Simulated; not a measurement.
Removal energies from the darmstadtium ion Ds2+, [Rn] 5f14 6d7 7s1, by Delta-SCF beside the eigenvalue of the level emptied. Method: scalar-relativistic Kohn-Sham, PBEsol, spin-polarised, spherical densities, finite nucleus; Fermi nuclear charge, rms radius of each element as measured or else 0.836 A^(1/3) + 0.57 fm; computed with a radial shooting solver on a logarithmic mesh with Libxc functionals. Open shells are filled with parallel spins first.

removed from    final configuration  Delta-SCF (eV)  -eigenvalue (eV)
6d                [Rn] 5f14 6d6 7s1          29.932            24.478
7s                    [Rn] 5f14 6d7          31.166            26.740
6p            [Hg] 5f14 6p5 6d7 7s1          80.453            73.647
5f                [Rn] 5f13 6d7 7s1          87.215            77.570

Time and hardware: 5 timed runs behind this needed 0.43 to 0.56 s of wall time each (median 0.47 s), on one thread (processor not recorded).
